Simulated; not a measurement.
Rn, 86 electrons, occupied as [Rn].

Method: non-relativistic Kohn-Sham, Wu-Cohen GGA, spin-unpolarised, spherical densities, point nucleus; relativity is left out, which matters for an element this heavy; computed with a radial shooting solver on a logarithmic mesh with Libxc functionals.

Energy parts (eV):
part                       energy
total                  -595101.08
kinetic                 594970.33
electron-nucleus      -1414361.89
Hartree                 234908.22
exchange-correlation    -10617.74

Orbitals (lengths in bohr, moments of r in powers of bohr; r(90%) holds 90 % of the orbital's charge):
orbital	occ.	eigenvalue (eV)	r(90%)
1s	2	-87255.95	0.0313
2s	2	-14879.55	0.113
2p	6	-14358.63	0.100
3s	2	-3630.481	0.269
3p	6	-3379.482	0.261
3d	10	-2910.138	0.235
4s	2	-850.7963	0.571
4p	6	-738.2375	0.579
4d	10	-529.3367	0.595
4f	14	-243.2956	0.624
5s	2	-160.2682	1.22
5p	6	-119.9022	1.30
5d	10	-51.8584	1.56
6s	2	-16.8681	3.04
6p	6	-7.8409	3.74

The highest occupied level is 6p at -7.841 eV. The density falls to 0.001 e/bohr^3 at r = 4.62 bohr. Virial ratio -V/T = 2.00022. For comparison, the ionisation energy in NIST's Atomic Spectra Database is 10.749 eV (measured). In exact Kohn-Sham theory the highest level is minus the ionisation energy, but local and semilocal functionals leave it too shallow, through self-interaction and a potential that decays too fast; potentials with the right tail come closer. Summed over all electrons, <r^2> = 80.36 bohr^2, which gives a Langevin (diamagnetic) susceptibility term of -63.6 x 10^-6 cm^3/mol. The electron density at the nucleus is 4.579e+05 e/bohr^3.

The run behind this needed 0.13 s of wall time on one thread (processor not recorded).
